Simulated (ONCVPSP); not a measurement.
# Building the ONCV potential for lawrencium (Lr) (LDA (Perdew-Wang 92), scalar-relativistic).

* Element: Lr (Z = 103)
* Generator: ONCVPSP 4.0.1
* Type: optimised norm-conserving Vanderbilt (ONCV)
* Functional: LDA (Perdew-Wang 92)
* Relativity: scalar-relativistic
* Frozen core: [Xe] 4f14 5d10
* Valence charge: 25
* Reference configuration: 5f13 6s2 6p6 6d1 7s2 7p1
* Partial waves: 6s+7s: rc 1.90 bohr, ncon 3, nbas 6, qcut 6.7 1/bohr, 3 projectors, debl 1.4 Ha; 6p+7p: rc 2.15 bohr, ncon 4, nbas 8, qcut 5.7 1/bohr, 3 projectors, debl 3.1 Ha; 6d: rc 2.15 bohr, ncon 3, nbas 6, qcut 4.5 1/bohr, 2 projectors, debl 3.4 Ha; 5f: rc 1.15 bohr, ncon 4, nbas 9, qcut 15.5 1/bohr, 3 projectors, debl 3.8 Ha
* Local potential: polynomial inside 0.90 bohr (lpopt 5, dvloc0 4 Ha)
* Core correction: Teter function, fcfact 3.5, rcfact 1.5

All-electron outer shells of the reference configuration (LDA (PZ), scalar-relativistic, ld1.x):

```
shell  level (eV)  outermost node (bohr)  outermost maximum (bohr)
   5p     -328.33                   0.34                      0.58
   5d     -166.81                   0.36                      0.64
   6s      -78.36                   0.62                      1.07
   6p      -35.81                   0.72                      1.30
   5f      -19.67                   0.35                      0.76
   7s       -7.46                   1.38                      2.69
   6d       -4.40                   0.85                      1.92
   7p       -2.14                   1.79                      4.02
```

**Question.** Estimate the cutoffs (Ha) at which the residual kinetic energy of the hardest occupied pseudo-wave falls to 1 and 0.1 mHa per electron.

**Answer.** 90 Ha and 101 Ha.

**Question.** Does the potential have ghost states?

**Answer.** Ghosts flagged at negative energy: s at -307.4 eV; GHOST(+) flagged for p at 7.7 eV, d at 94.3 eV. A true bound ghost makes a file unfit for plane-wave use.

**Question.** Which valence shell sets the plane-wave cutoff?

**Answer.** 5f: 90 Ha for 1 mHa per electron, against 16 Ha for 6s.

**Question.** Tests: 5f14 6s2 6p6 6d0 7s2 7p1; 5f14 6s2 6p6 6d0 7s2 7p0; 5f14 6s2 6p6 6d0 7s1 7p0; 5f14 6s2 6p6 6d1 7s1 7p0. Which has the largest error in its energy relative to the reference configuration, and how large is it?

**Answer.** 5f14 6s2 6p6 6d0 7s1 7p0, with -99 meV (all-electron minus pseudo) on +5.81 eV.

Time and hardware: the ONCVPSP run behind this took 6.8 s of wall time on one thread (processor not recorded).
